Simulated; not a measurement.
Lr6+, 97 electrons, occupied as [Rn] 5f(5/2: 5, 7/2: 6).

Method: Dirac Kohn-Sham, relativistic LDA (MacDonald-Vosko exchange, VWN5 correlation), spin-unpolarised, spherical densities, finite nucleus; Fermi nuclear charge, rms radius 5.95 fm (estimated from 0.836 A^(1/3) + 0.57 fm); computed with a radial shooting solver on a logarithmic mesh with Libxc functionals.

Energy parts (hartree):
| part | energy |
|---|---|
| total | -37595.1107 |
| kinetic | 49195.9382 |
| electron-nucleus | -99814.2392 |
| Hartree | 13490.2346 |
| exchange-correlation | -467.0443 |

Orbitals (lengths in bohr, moments of r in powers of bohr; r(90%) holds 90 % of the orbital's charge):
| orbital | occ. | eigenvalue (hartree) | <r^4> | <1/r> | r(90%) | <r^2> | small-component weight |
|---|---|---|---|---|---|---|---|
| 1s1/2 | 2 | -5587.270 | 1.069e-07 | 151.5 | 0.0216 | 0.0001892 | 1.65e-01 |
| 2s1/2 | 2 | -1094.793 | 0.00001359 | 39.44 | 0.0756 | 0.002729 | 4.00e-02 |
| 2p1/2 | 2 | -1061.995 | 7.436e-06 | 39.53 | 0.0647 | 0.001822 | 4.03e-02 |
| 2p3/2 | 4 | -815.5103 | 0.00001742 | 25.92 | 0.0803 | 0.002972 | 3.23e-02 |
| 3s1/2 | 2 | -288.5495 | 0.0004821 | 14.13 | 0.184 | 0.01776 | 1.39e-02 |
| 3p1/2 | 2 | -273.1161 | 0.0003978 | 14.07 | 0.176 | 0.01571 | 1.40e-02 |
| 3p3/2 | 4 | -214.5785 | 0.0007365 | 10.44 | 0.205 | 0.02169 | 1.16e-02 |
| 3d3/2 | 4 | -190.4582 | 0.0004509 | 10.35 | 0.182 | 0.01601 | 1.15e-02 |
| 3d5/2 | 6 | -179.4015 | 0.0005328 | 9.716 | 0.189 | 0.01756 | 1.09e-02 |
| 4s1/2 | 2 | -80.45342 | 0.009267 | 6.067 | 0.382 | 0.08048 | 5.29e-03 |
| 4p1/2 | 2 | -73.16242 | 0.009124 | 5.967 | 0.382 | 0.07895 | 5.20e-03 |
| 4p3/2 | 4 | -57.03251 | 0.01569 | 4.718 | 0.436 | 0.1041 | 4.28e-03 |
| 4d3/2 | 4 | -45.57334 | 0.01537 | 4.554 | 0.436 | 0.1004 | 4.07e-03 |
| 4d5/2 | 6 | -42.74282 | 0.01768 | 4.327 | 0.452 | 0.1079 | 3.86e-03 |
| 4f5/2 | 6 | -27.56367 | 0.01575 | 4.102 | 0.440 | 0.09576 | 3.52e-03 |
| 4f7/2 | 8 | -26.75938 | 0.01682 | 4.017 | 0.447 | 0.09916 | 3.44e-03 |
| 5s1/2 | 2 | -21.26539 | 0.1448 | 2.781 | 0.756 | 0.3223 | 1.90e-03 |
| 5p1/2 | 2 | -18.17351 | 0.1639 | 2.672 | 0.781 | 0.3403 | 1.79e-03 |
| 5p3/2 | 4 | -13.83468 | 0.2844 | 2.190 | 0.896 | 0.4480 | 1.43e-03 |
| 5d3/2 | 4 | -9.30213 | 0.4125 | 1.980 | 0.987 | 0.5274 | 1.21e-03 |
| 5d5/2 | 6 | -8.65497 | 0.4812 | 1.888 | 1.03 | 0.5692 | 1.14e-03 |
| 6s1/2 | 2 | -5.45129 | 2.869 | 1.204 | 1.60 | 1.431 | 5.10e-04 |
| 6p1/2 | 2 | -4.43798 | 4.004 | 1.100 | 1.74 | 1.677 | 4.35e-04 |
| 6p3/2 | 4 | -3.61111 | 7.262 | 0.9109 | 2.02 | 2.267 | 3.25e-04 |
| 5f5/2 | 5 | -3.51101 | 1.536 | 1.460 | 1.37 | 0.9384 | 7.19e-04 |
| 5f7/2 | 6 | -3.39822 | 1.686 | 1.425 | 1.40 | 0.9821 | 6.90e-04 |

The highest occupied level is 5f7/2 at -92.470 eV. The density falls to 0.001 e/bohr^3 at r = 2.87 bohr.

The calculation behind this took 0.28 s (wall time) on one thread (processor not recorded).
